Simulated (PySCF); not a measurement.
Several orderings of computed values.

All species are isolated and taken at one optimised geometry, non-relativistic unless stated; the electronic structure was computed with PySCF and density fitting.

Dipoles, sizes and rotational constants follow the conformer. The torsions of the flexible species, by atom-mapped SMILES:
- `[CH2:1]=[CH:2][C:3]1=[CH:4][C:5](=[O:6])[CH2:7][CH2:8][CH:9]1`: C1–C2–C3–C4 159°
- `[CH2:1][c:2]1[cH:3][cH:4][c:5]([C:6](=[CH2:7])[CH3:8])[o:9]1`: C4–C5–C6–C7 180°
- `[N:1]#[C:2][C@@H:3]([CH2:4][OH:5])[C@@H:6]1[CH:7][S:8][S:9]1`: C2–C3–C4–O5 -164°, C2–C3–C6–C7 170°, H–O5–C4–C3 177°
- `[O:1]=[C:2]1[CH:3]=[CH:4][C:5]([CH:6]2[CH2:7][CH2:8]2)[CH2:9]1`: C4–C5–C6–C7 146°
- `[CH:1]#[C:2][C:3]#[C:4][CH2:5][C@H:6]([OH:7])[CH:8][CH3:9]`: C4–C5–C6–O7 67°, C5–C6–C8–C9 -72°, H–O7–C6–C5 -68°
- `[CH3:1][CH2:2][CH2:3][O:4][C:5]([CH3:6])[S-:7]`: C1–C2–C3–O4 177°, C2–C3–O4–C5 75°, C3–O4–C5–C6 -124°
- `[SiH2:1][c:2]1[cH:3][cH:4][cH:5][c:6]([SH:7])[cH:8]1`: H–S7–C6–C5 0°
- `[F:1]/[CH:2]=[CH:3]/[CH2:4][O:5][CH2:6][CH:7][Cl:8]`: C2–C3–C4–O5 -127°, C3–C4–O5–C6 66°, C4–O5–C6–C7 66°, O5–C6–C7–Cl8 72°
- `[N:1]#[C:2]/[C:3]([F:4])=[C:5]\[O:6][C:7]([F:8])([F:9])[F:10]`: C3–C5–O6–C7 -30°, C5–O6–C7–F8 -37°

Task: Rank by isotropic g value, lowest first (unrestricted B3LYP/pcH-1, mean-field spin–orbit at GFN2-xTB geometries).
A. `C=CC1=CC(=O)CC[CH]1` [radical]
B. `CCCO[C](C)[S-]` [radical]
C. `[SiH2]c1cccc(S)c1` [radical]
D. `C#CC#CC[C@H](O)[CH]C` [radical]
E. `O=C1C=C[C](C2CC2)C1` [radical]
F. `N#C[C@@H](CO)[C@@H]1[CH]SS1` [radical]
G. `[CH2]c1ccc(C(=C)C)o1` [radical]

Result: D (2.00254), G (2.00270), C (2.00355), E (2.00378), A (2.00391), F (2.00521), B (2.00590).

Task: Rank by smallest rotational constant, highest first (GFN2-xTB).
A. `C#CC#CC[C@H](O)[CH]C` [radical]
B. `N#C/C(F)=[C]\OC(F)(F)F` [radical]
C. `F/C=C/COC[CH]Cl` [radical]
D. `[CH2]c1ccc(C(=C)C)o1` [radical]
E. `CCCO[C](C)[S-]` [radical]
F. `[SiH2]c1cccc(S)c1` [radical]

Result: E (1.111 GHz), D (0.898 GHz), B (0.793 GHz), A (0.722 GHz), F (0.670 GHz), C (0.584 GHz).

Task: Give the two extremes of that set in cm⁻¹.

Result: `F/C=C/COC[CH]Cl` [doublet state]: 0.0195 cm⁻¹; `CCCO[C](C)[S-]` [charge -1 and doublet state]: 0.0371 cm⁻¹.

Cost: 9 timed runs behind this (inputs of 10 to 18 atoms) needed 75 s to 2.3 min of wall time each (median 1.9 min), on one thread of various AMD EPYC and Arm Neoverse processors. The hosts were shared with other jobs, which can slow a run.
